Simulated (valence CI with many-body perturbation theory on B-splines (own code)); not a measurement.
# Level structure of Pa IX

Calculated by configuration interaction combined with many-body perturbation theory (CI+MBPT): five valence electrons over a frozen Dirac-Fock core [Xe] 4f14 5d10, radial functions for each j: 7 s, 7 p, 7 d, 7 f, 4 g, 2 h, with the one-electron correlation potential Σ1, the two-electron term Σ2, the three-electron term Σ3, Breit, model QED; selected CI, second order for the rest, scaled by the run's own slope (own B-spline code, finite nucleus).

No measured levels were compared; by estimate levels hold to about 250 cm⁻¹ or 0.2 % of their energy and the worst to 1 %, as in measured heavy ions of charge 2 to 7; those with d or f electrons hold less well. Among the levels kept, up to 1800 cm⁻¹ of a level comes from second order outside the variational space, and about a tenth of that is noise between levels of different J, which matters for small intervals.

Levels 136 to 180 of 225, with energies above the lowest level, (6s^2 6p1/2^2 6p3/2) J=3/2. "Leading %" is the weight of the configuration and term that name the level; weights of strongly mixed levels are sums over their largest components and can fall short. In the jj column 3d3/2^4 stands for four electrons in 3d with j = 3/2.

```csv
No.,Configuration,Term,J,E (cm⁻¹),Leading %,Leading jj,Second component,g
136,5f²6s²6p,²H°,11/2,382360,49,5f5/2 5f7/2 6s^2 6p3/2 (56 %),44 % 5f²6s²6p ²I°,1.016
137,5f²6s²6p,²K°,15/2,383690,96,5f5/2 5f7/2 6s^2 6p3/2 (76 %),,1.067
138,5f²6s²6p,²F°,7/2,383700,49,5f7/2^2 6s^2 6p3/2 (89 %),29 % 5f²6s²6p ⁴D°,1.212
139,5f²6s²6p,²D°,5/2,384880,54,5f5/2 5f7/2 6s^2 6p3/2 (42 %),26 % 5f²6s²6p ²F°,1.108
140,5f²6s²6p,²F°,7/2,385010,50,5f7/2^2 6s^2 6p3/2 (48 %),33 % 5f²6s²6p ²G°,1.058
141,5f6s²6p6d,⁴H,7/2,385440,49,5f5/2 6s^2 6p1/2 6d3/2 (78 %),17 % 5f6s²6p6d ²G,0.772
142,5f²6s²6p,²G°,9/2,386000,72,5f7/2^2 6s^2 6p3/2 (56 %),7 % 5f²6s²6p ⁴G°,1.113
143,5f6s²6p6d,⁴G,5/2,386090,20,5f5/2 6s 6p1/2 6p3/2^2 (49 %),17 % 5f6s6p³ ⁶F,0.924
144,5f6s6p³,⁶F,7/2,386850,29,5f5/2 6s 6p1/2 6p3/2^2 (59 %),23 % 5f6s6p³ ⁴G,1.167
145,5f6s²6p6d,²F,5/2,387420,20,5f5/2 6s^2 6p1/2 6d3/2 (59 %),13 % 5f6s²6p6d ⁴G,0.948
146,5f6s6p³,⁶F,3/2,388060,27,5f5/2 6s 6p1/2 6p3/2^2 (72 %),23 % 5f6s6p³ ⁴F,0.895
147,5f²6s²6p,²D°,3/2,389420,50,5f5/2^2 6s^2 6p3/2 (40 %),19 % 5f²6s²6p ²P°,1.025
148,5f6s6p³,⁶F,9/2,390810,32,5f5/2 6s 6p1/2 6p3/2^2 (38 %),16 % 5f6s6p³ ⁴G,1.206
149,5f6s6p³,⁶F,1/2,390990,29,5f5/2 6s 6p1/2 6p3/2^2 (65 %),15 % 5f6s6p³ ⁴D,0.221
150,5f6s²6p6d,⁴F,3/2,392540,31,5f5/2 6s^2 6p1/2 6d3/2 (69 %),25 % 5f6s²6p6d ²D,0.765
151,5f6s²6p6d,⁴H,9/2,393180,20,5f7/2 6s^2 6p1/2 6d3/2 (71 %),11 % 5f6s²6p6d ²H,1.061
152,5f²6s²6p,²D°,5/2,393200,64,5f7/2^2 6s^2 6p3/2 (57 %),19 % 5f²6s²6p ⁴P°,1.270
153,5f²6s²6p,²H°,9/2,393570,90,5f5/2 5f7/2 6s^2 6p3/2 (63 %),,0.922
154,5f6s²6p6d,⁴G,7/2,393970,16,5f7/2 6s^2 6p1/2 6d3/2 (73 %),12 % 5f6s²6p6d ⁴F,1.102
155,5f6s6p³,⁴H,11/2,394440,35,5f7/2 6s 6p1/2 6p3/2^2 (68 %),30 % 5f6s6p³ ⁶F,1.240
156,5f6s²6p6d,⁴F,5/2,396310,24,5f7/2 6s^2 6p1/2 6d3/2 (80 %),17 % 5f6s²6p6d ⁴D,1.131
157,6s²6p²7s,⁴P,3/2,396740,49,6s^2 6p1/2 6p3/2 7s (54 %),13 % 5f6s²6p6d ⁴P,1.563
158,5f6s²6p6d,⁴I,11/2,396750,36,5f7/2 6s^2 6p1/2 6d3/2 (55 %),9 % 5f6s6p³ ²H,1.059
159,5f6s6p³,⁴D,1/2,397180,21,5f5/2 6s^2 6p1/2 6d3/2 (36 %),17 % 5f6s²6p6d ⁴D,0.738
160,5f²6s²6p,²P°,1/2,397280,80,5f5/2 5f7/2 6s^2 6p3/2 (78 %),9 % 5f²6s²6p ⁴D°,0.665
161,5f²6s²6p,²P°,3/2,397710,48,5f5/2 5f7/2 6s^2 6p3/2 (48 %),28 % 5f²6s²6p ²D°,1.199
162,5f6s6p³,⁴F,9/2,398070,28,5f7/2 6s 6p1/2 6p3/2^2 (33 %),14 % 5f6s²6p6d ⁴H,1.142
163,5f6s6p³,⁴F,7/2,398440,17,5f5/2 6s 6p1/2 6p3/2^2 (34 %),14 % 5f6s6p³ ⁴D,1.206
164,5f6s6p³,⁴D,5/2,400670,16,5f5/2 6s 6p1/2 6p3/2^2 (41 %),12 % 5f6s6p³ ⁴F,1.152
165,5f6s6p³,⁴D,3/2,401260,12,5f5/2 6s 6p1/2 6p3/2^2 (40 %),11 % 5f6s6p³ ⁴P,1.086
166,6s²6p²7s,⁴P,3/2,402100,32,5f7/2 6s^2 6p1/2 6d3/2 (39 %),7 % 5f6s²6p6d ²P,1.382
167,5f6s6p³,⁴F,7/2,402970,21,5f7/2 6s 6p1/2 6p3/2^2 (36 %),8 % 6s²6p²6d ⁴D,1.188
168,6s²6p²7s,²P,1/2,403170,42,6s^2 6p1/2 6p3/2 7s (61 %),19 % 6s²6p²7s ⁴P,1.262
169,5f6s6p³,⁴G,9/2,403220,25,5f5/2 6s 6p1/2 6p3/2^2 (36 %),16 % 5f6s6p³ ⁴F,1.191
170,5f6s6p³,⁴G,11/2,403540,38,5f7/2 6s 6p1/2 6p3/2^2 (27 %),10 % 5f6s6p³ ⁴H,1.185
171,5f6s6p³,⁴P,1/2,404710,15,5f5/2 6s^2 6p1/2 6d3/2 (26 %),12 % 5f6s²6p6d ⁴P,1.552
172,5f6s²6p6d,²H,9/2,405690,8,5f5/2 6s^2 6p1/2 6d5/2 (43 %),7 % 5f6s6p³ ⁴F,1.067
173,5f²6s6p²,⁶I,7/2,405710,17,5f5/2^2 6s 6p1/2^2 (34 %),8 % 5f6s²6p6d ²G,0.826
174,6s²6p²7s,²D,5/2,405770,47,6s^2 6p1/2 6p3/2 7s (78 %),31 % 6s²6p²7s ⁴P,1.313
175,5f6s²6p6d,⁴G,5/2,406720,12,5f7/2 6s 6p1/2 6p3/2^2 (32 %),11 % 5f6s6p³ ⁴F,1.130
176,5f6s6p³,⁴D,3/2,407030,26,5f7/2 6s 6p1/2 6p3/2^2 (45 %),16 % 5f6s²6p6d ⁴D,1.003
177,5f6s6p³,⁴H,13/2,407240,62,5f7/2 6s 6p1/2 6p3/2^2 (62 %),15 % 5f6s²6p6d ⁴H,1.208
178,6s²6p²7s,²D,3/2,408650,18,5f5/2 6s^2 6p1/2 6d3/2 (40 %),17 % 5f6s²6p6d ⁴F,0.780
179,6s²6p²6d,⁴F,9/2,409040,34,6s^2 6p3/2^2 6d5/2 (57 %),23 % 6s²6p²6d ²G,1.166
180,5f6s²6p6d,⁴H,7/2,409310,17,5f5/2 6s^2 6p1/2 6d3/2 (47 %),12 % 5f6s²6p6d ²G,0.833
```

Where two levels of one J and parity lie close, their mixing, g and order are uncertain.

Cost: the calculation behind this took 20 min of wall time on one thread of Intel Xeon 6975P-C (Granite Rapids). The host was shared, so the time is rough.
